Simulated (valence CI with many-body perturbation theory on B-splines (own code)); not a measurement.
Values are calculated unless marked as measured or tabulated.
At12+: input, log and results

Level of theory: valence CI with perturbative core correlation (CI+MBPT): five valence electrons over a frozen Dirac-Fock core [Xe] 4f14, radial functions for each j: 7 s, 7 p, 8 d, 6 f, 4 g, 1 h, with the one-electron correlation potential Σ1 (screened to all orders), the two-electron term Σ2, the three-electron term Σ3, Breit, model QED; selected single and double excitations, second order for the rest, scaled by the run's own slope (own B-spline code, finite nucleus).

Command, and the settings that its task file holds:

```sh
python run_cv.py task.json out
```

```
atom At  Z=85  mass_number=210  rms_radius_fm=5.5391
core [Xe] 4f14
valence 5d5
avg = 1
basis = M
breit = 1
cap = 40000
capref = 1200
cscale = 1
de = 0.0
dress = 0
eps = 2e-08
extrap = 1
h = 0.27
hh = 1
l2 = 3
lcore = 6
maxit = 60
n2 = 5
natural = 1
nlev = 45
nno = [4, 4, 5, 4, 3, 1]
nroot = 26
nsp = [3, 3, 3, 2, 1, 0]
pt2 = 1
qed = 1
rpa = 1
s1 = 1
s2 = 1
s3 = 1
screen = 1
tol = 2e-05
whole = 1
```

It took 11 min on 1 thread of Intel(R) Xeon(R) Processor @ 2.30GHz (shared host).

Log. The first blocks belong to the next ion, which gives the ionisation energy. Fields: 2J, parity (1 odd), roots, reference size, generating configurations, candidates as configurations/state functions, variational space P, stored matrix elements, Davidson steps; e2 is the range of second-order energies in hartree. The first line gives the box (bohr), its intervals, the orbitals and the steps of their self-consistent field. Window is the range of levels sought, series limit the energy at which the first omitted orbital would enter, core excitation an estimate of the first excitation out of the core, left out the lowest levels not solved, and shifts from estimates the range by which levels moved from their first estimate, all in cm⁻¹.

```
rmax 12.1 intervals 62 orbitals 59 references ['5d5', '5d4 6s', '5d4 6p', '5d4 5f'] scf 6 t 2.2
2J=0 par=0 roots 2 ref 7 generators 4 cand 2416/4473 P 1370/2567 nnz 1.3e+06 it 5
2J=0 par=0 roots 2 ref 7 generators 14 cand 13135/34156 P 2310/4877 nnz 2.9e+06 it 5
   second order: generators 36 cand 31900/86022 e2 -0.00005 -0.00003
reference levels 626, estimated 128, window 456990 1/cm; series limit 1367541, core excitation 571237
2J=5 par=0 roots 13 ref 24 generators 16 cand 15301/462623 P 629/7987 nnz 1.1e+07 it 7
2J=5 par=0 roots 13 ref 24 generators 44 cand 47427/1579804 P 2275/29371 nnz 1.2e+08 it 10
   second order: generators 125 cand 95242/3545291 e2 -0.00416 -0.00088
2J=7 par=0 roots 10 ref 20 generators 15 cand 20562/683816 P 547/7999 nnz 1.2e+07 it 7
2J=7 par=0 roots 10 ref 20 generators 38 cand 47113/1654962 P 1932/28171 nnz 1.2e+08 it 10
   second order: generators 99 cand 89330/3503276 e2 -0.00466 -0.00143
2J=3 par=0 roots 10 ref 19 generators 18 cand 26421/621376 P 731/7979 nnz 1.1e+07 it 7
2J=3 par=0 roots 10 ref 19 generators 43 cand 50909/1259972 P 2658/29567 nnz 1.2e+08 it 8
   second order: generators 117 cand 103537/2845272 e2 -0.00254 -0.00072
2J=11 par=0 roots 4 ref 7 generators 11 cand 18594/546738 P 648/7997 nnz 1.3e+07 it 5
2J=11 par=0 roots 4 ref 7 generators 25 cand 41282/1259273 P 2143/27317 nnz 1.2e+08 it 6
   second order: generators 73 cand 82490/3056964 e2 -0.00215 -0.00087
2J=9 par=0 roots 7 ref 14 generators 14 cand 17432/552902 P 592/7998 nnz 1.3e+07 it 5
2J=9 par=0 roots 7 ref 14 generators 38 cand 45672/1528858 P 2030/27606 nnz 1.2e+08 it 8
   second order: generators 92 cand 87607/3479406 e2 -0.00401 -0.00136
2J=1 par=0 roots 7 ref 13 generators 18 cand 22367/264197 P 1378/8000 nnz 9.1e+06 it 6
2J=1 par=0 roots 7 ref 13 generators 43 cand 46472/615731 P 4842/33781 nnz 1e+08 it 8
   second order: generators 113 cand 91158/1305869 e2 -0.00043 -0.00021
2J=13 par=0 roots 2 ref 3 generators 4 cand 9030/260193 P 851/7986 nnz 1.2e+07 it 5
2J=13 par=0 roots 2 ref 3 generators 17 cand 34812/786086 P 2636/28112 nnz 1.2e+08 it 5
   second order: generators 50 cand 69849/2065991 e2 -0.00083 -0.00050
left out: unestimated 648879, estimated 496795, shifts from estimates -150 to 194
operators 7.3
```

The Davidson iterations converged.

No measured spectrum was set against this ion. As an estimate, terms of the open shell hold to 2 to 4 % of their energy, and close levels can change places. Among the levels kept, up to 540 cm⁻¹ of a level comes from second order outside the variational space, and about a tenth of that is noise between levels of different J, which matters for small intervals. The list stops below the first excitations out of the core. Only levels of the ground parity were solved; by the run's estimate the other parity begins above the list, which can be wrong where configurations are misplaced.

```yaml
Valence_energy: -52.83933 hartree
Ionisation_energy: "236.55 eV (NIST: 236 ± 3 eV (theoretical))"
Reference_configurations_for_the_orbitals: 5d5, 5d4 6s, 5d4 6p, 5d4 5f
Radial_orbitals: 59
Box_radius: 12.06 bohr
Largest_variational_space: 33781
Lowest_levels: (5d3/2^4 5d5/2) J=5/2 0.0, (5d3/2^3 5d5/2^2) J=5/2 [a] 26229, (5d3/2^3 5d5/2^2) J=7/2 [a] 42419, (5d3/2^3 5d5/2^2) J=3/2 [a] 43994, (5d3/2^3 5d5/2^2) J=11/2 45933, (5d3/2^3 5d5/2^2) J=9/2 49965, (5d3/2^3 5d5/2^2) J=5/2 [b] 51543, (5d3/2^3 5d5/2^2) J=1/2 54405, (5d3/2^3 5d5/2^2) J=7/2 [b] 60864, (5d3/2^2 5d5/2^3) J=5/2 [a] 68596, (5d3/2^3 5d5/2^2) J=3/2 [b] 75051, (5d3/2^2 5d5/2^3) J=7/2 [a] 75702, (5d3/2^2 5d5/2^3) J=11/2 78182, (5d3/2^2 5d5/2^3) J=9/2 [a] 80920 cm⁻¹
```

Levels are named by their leading jj configuration (3d3/2^4 stands for four electrons in 3d with j = 3/2), which in mixed levels can hold well under half, so a name can repeat and another be missing. Letters in brackets count levels of one name in rising energy.
